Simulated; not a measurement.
Initial-state core-level shifts of neutral americium when its valence configuration changes from [Rn] 5f7 7s2. All-electron calculation, Dirac Kohn-Sham, BLYP, spin-unpolarised, spherical densities, point nucleus; open shells fill j = l - 1/2 first. Program: a radial shooting solver on a logarithmic mesh with Libxc functionals. Shifts are changes of the shell-averaged eigenvalues in eV (positive: less bound).

| valence | 4s | 4f | 5s | 6s |
|---|---|---|---|---|
| 5f6 6d1 7s2 | -4.441 | -4.463 | -4.404 | -2.955 |
| 5f7.5 7s1 7p0.5 | +1.527 | +1.536 | +1.533 | +1.047 |
| 5f7 7s1 7p1 | -1.114 | -1.113 | -1.116 | -1.166 |
| 5f7 6d1 7s1 | +0.476 | +0.476 | +0.488 | +0.600 |
| 5f7.5 6d1 7p0.5 | +1.727 | +1.737 | +1.745 | +1.388 |
| 5f7 7p2 | -2.112 | -2.110 | -2.116 | -2.209 |
| 5f6.5 6d1 7p1.5 | -3.291 | -3.300 | -3.275 | -2.604 |

Timing: 8 timed runs behind this took 0.22 to 1.3 s of wall time each (median 0.24 s), on one thread (processor not recorded).
